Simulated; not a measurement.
## Telling isomers of C2H5BO2 apart by their spectra

These gas-phase data were calculated for one isomer of C2H5BO2 at PBE0-D4/def2-SVP (harmonic, unscaled wavenumbers; equilibrium rotational constants with average atomic masses):

| Property | Result |
| --- | --- |
| rotational constants | 33.19, 2.397, 2.235 GHz |
| all wavenumbers above 1500 cm⁻¹ | 3878, 3303, 3195, 3176, 2639, 1755 |

Candidates:

(1) `C=CB(O)O`, a singlet
(2) `C=COBO`, a singlet
(3) `CB1OCO1`, a singlet
(4) `OB1CCO1`, a singlet

Problem. Which candidate do the data belong to?

Solution. Candidate (2). The band at 3878 cm⁻¹ lies where the O–H stretch is expected; (3) has no mode between 3300 and 4000 cm⁻¹. The band at 2639 cm⁻¹ lies where the B–H stretch is expected; (1), (4) have no mode between 2350 and 2900 cm⁻¹.

The same quantities for all candidates:

```
     rotational constants (GHz)         wavenumbers above 1500 cm⁻¹  E above the lowest, PBE0-D4/def2-SVP (kcal/mol)
(1)          9.41, 3.844, 2.729  3927, 3917, 3245, 3175, 3146, 1715                                              0.0
(2)         33.19, 2.397, 2.235  3878, 3303, 3195, 3176, 2639, 1755                                             12.8
(3)         12.79, 4.557, 3.511  3182, 3155, 3138, 3066, 3064, 1538                                              8.4
(4)          11.6, 4.646, 3.465  3888, 3184, 3139, 3117, 3073, 1561                                              2.8
```

Each candidate is one conformer. Programs: an electronic-structure code.

Run times: 8 timed runs behind this (inputs of 10 atoms) took 9.9 to 86 s of wall time each (median 48 s), on 2 threads of Arm Neoverse V1. Launch command: `dft run input.yaml --threads 2 --pin off --max-ram 5220MiB --events-out events.jsonl --progress --plain --runs-dir runs`. The hosts were shared with other jobs. The program was a development build.
